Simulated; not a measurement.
Hs, configuration [Rn] 5f14 6d6 7s2. Method: Dirac Kohn-Sham, PBE, spin-unpolarised, spherical densities, point nucleus; open shells are shared between the two j in proportion to 2j + 1; speed of light set to 13703.6 atomic units (100 times the physical value, a model run); computed with a radial shooting solver on a logarithmic mesh with Libxc functionals.

Normalised radial functions P(r) = r R(r) (large component), r in bohr:

```
   r/bohr * 6d5/2, o 7s1/2 (the largest magnitude, 0.79, reaches the edge; | marks zero, & curves that meet)
0.0006515                             &
0.0009044                             &
 0.001266                             *o
 0.001771                             *o
 0.002478                             *o
  0.00344                             *o
 0.004814                             *o
 0.006736                             *o
 0.009352                             *o
  0.01309                             *o
  0.01831                             o*
  0.02562                            o| *
  0.03557                           o |  *
  0.04978                           o |    *
  0.06965                             |o     *
  0.09669                             |  o *
   0.1353                            *| o
   0.1893                     *    o  |
   0.2649                      *  o   |
   0.3678                             |  o *
   0.5147                             |     o      *
   0.7202                           o |   *
   0.9998              *    o         |
    1.399  *                       o  |
    1.958    *                        |          o
     2.74             *               |                   o
    3.803                      *      |                 o
    5.322                           * |          o
    7.447                             *   o
    10.34                             *o
    14.47                             &
```

6d5/2: eigenvalue -8.319 eV, 3 radial nodes at r = 0.129, 0.325, 0.771 bohr, <r> = 1.95 bohr, 90 % of the charge inside 2.98 bohr. 7s1/2: eigenvalue -4.562 eV, 6 radial nodes at r = 0.0177, 0.0648, 0.156, 0.328, 0.667, 1.51 bohr, <r> = 3.65 bohr, 90 % of the charge inside 5.40 bohr.

Cost: the calculation behind this took 0.24 s of wall time on one thread (processor not recorded).
